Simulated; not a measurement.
Md XLIV, configuration [Kr] 4d10 4f12. Calculated with a radial shooting solver on a logarithmic mesh with Libxc functionals: scalar-relativistic Kohn-Sham, exchange-only LDA, spin-polarised, spherical densities, point nucleus; open shells are filled with parallel spins first (spin-orbit coupling, left out, can overturn this in heavy ions).

Unscreened Slater integrals over Kohn-Sham orbitals (eV). They are taken over the spin-up orbitals. Empty in this configuration: 5s.

integral,value
"F0(4f,4f)",87.693
"F2(4f,4f)",46.488
"F4(4f,4f)",30.343
"F6(4f,4f)",22.202
"F0(4f,4d)",83.915
"F2(4f,4d)",41.816
"F4(4f,4d)",27.145
"G1(4f,4d)",43.558
"G3(4f,4d)",29.812
"G5(4f,4d)",21.829
"F0(4f,4p)",84.702
"F2(4f,4p)",42.830
"G2(4f,4p)",34.616
"G4(4f,4p)",25.216
"F0(4f,5s)",58.621
"G3(4f,5s)",6.7006
"F0(4d,4d)",81.924
"F2(4d,4d)",41.757
"F4(4d,4d)",28.341
"F0(4d,4p)",82.548
"F2(4d,4p)",42.305
"G1(4d,4p)",53.041
"G3(4d,4p)",33.777
"F0(4d,5s)",57.943
"G2(4d,5s)",7.3262
"F0(4p,4p)",83.391
"F2(4p,4p)",43.392
"F0(4p,5s)",58.178
"G1(4p,5s)",6.1589
"F0(5s,5s)",49.073

Derived for the open shells (J is the average intra-shell exchange parameter used in DFT+U). 4f: F4/F2 = 0.653, F6/F2 = 0.478, J = (286 F2 + 195 F4 + 250 F6)/6435 = 3.848 eV.

The calculation behind this needed 0.22 s (wall time) on one thread (processor not recorded).
